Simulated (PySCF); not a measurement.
Input for PySCF:
```python
from pyscf import gto, scf

mol = gto.Mole()
mol.atom = '''
    C    -0.749893   -1.121082    0.656895
    N    -0.310002    0.176849    0.183265
    C    -1.243597    1.224606    0.341369
    C     0.833883    0.390204   -0.461961
    O     1.624332   -0.623503   -0.666056
    H    -0.932059   -1.115737    1.599671
    H     0.000597   -1.891688    0.349663
    H    -1.630273   -1.442041    0.084853
    H    -0.890097    2.216565   -0.080334
    H    -1.459731    1.301429    1.376457
    H    -2.232155    1.003595   -0.197172
    H     0.996011    1.383230   -0.791419
    H     2.457430   -0.360430   -1.093169
'''
mol.basis = '6-31g'
mol.charge = 1
mol.spin = 0
mol.verbose = 4
mol.build()

mf = scf.RHF(mol)
mf.kernel()
g = mf.nuc_grad_method()
grad = g.kernel()
```

### Question
Give the HOMO-LUMO gap at the level PySCF with HF/6-31G, gradient.

### Answer
14.23 eV

### Question
Give the Mulliken (on the basis functions themselves) charges in atom order at the level HF/6-31G, gradient.

### Answer
C1 -0.25, N2 -0.70, C3 -0.29, C4 0.64, O5 -0.65, H6 0.23, H7 0.26, H8 0.24, H9 0.22, H10 0.25, H11 0.24, H12 0.31, H13 0.50

### Question
Give the nuclear repulsion energy at the level HF/6-31G, gradient.

### Answer
192.3517 Eh

### Question
What is the computed number of basis functions (HF/6-31G, gradient)?

### Answer
61

### Question
What is the computed total energy (HF/6-31G, gradient)?

### Answer
-247.1985 Eh
